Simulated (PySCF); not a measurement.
Species: Zr(C5H4Me)Cl3, C6H7Cl3Zr (singlet state).
Z-matrix (Å and degrees, PBE0-D3(BJ)/def2-SVP geometry), rows numbered from 1:
```
Zr
C   1  2.4977
C   2  1.4942  1  119.64
C   2  1.4212  1   72.95  3   122.81
C   4  1.4162  1   73.10  2  -115.79
C   5  1.4165  1   73.63  4  -114.78
C   6  1.4153  1   73.69  5  -114.96
H   3  1.0989  2  111.29  1   -59.45
H   3  1.1020  2  110.27  1  -179.14
H   3  1.0991  2  111.33  1    61.40
H   4  1.0892  1  117.93  2   121.94
H   5  1.0898  1  117.43  4   122.77
H   6  1.0894  1  117.72  5   122.26
H   7  1.0894  1  118.15  2  -121.75
Cl  1  2.3604  2   93.30  4   171.19
Cl  1  2.3587  2   98.70  4    65.01
Cl  1  2.3545  2  142.93  4   -65.84
```

Computed at PBE0/pcSseg-1 (def2-TZVP on Zr) (PySCF, non-relativistic but for the core potentials past Kr), with Q(35Cl) = −0.0817 b: Cl15, 35Cl (I = 3/2): χzz = -12.81 MHz, η = 0.557; Cl17, 35Cl (I = 3/2): χzz = -12.04 MHz, η = 0.611.

Q: Where would the pure quadrupole (NQR) lines of 35Cl at Cl15 fall for the rigid, isolated species?

A: From ν = (|χ|/2)√(1 + η²/3): ν = 6.731 MHz (chlorine bonded to Zr). For 37Cl the ratio of quadrupole moments, 0.7881, gives 5.305 MHz.

Q: Find the zero-field quadrupole resonance frequencies of 35Cl at Cl17.

A: From ν = (|χ|/2)√(1 + η²/3): ν = 6.385 MHz (chlorine bonded to Zr). For 37Cl the ratio of quadrupole moments, 0.7881, gives 5.032 MHz.

In a crystal, neighbours and librations shift these lines. Atoms past krypton carry effective core potentials; spin–orbit coupling is left out. A larger basis could move these couplings by a tenth or more.

The run behind these numbers computed NMR shieldings as well. The run took 67 s wall (with the writing of density and orbital grids) on one thread, Arm Neoverse V2 (aarch64), shared host with 96 logical CPUs at a one-minute load of 13, and the process peaked at 1.4 GiB of memory.
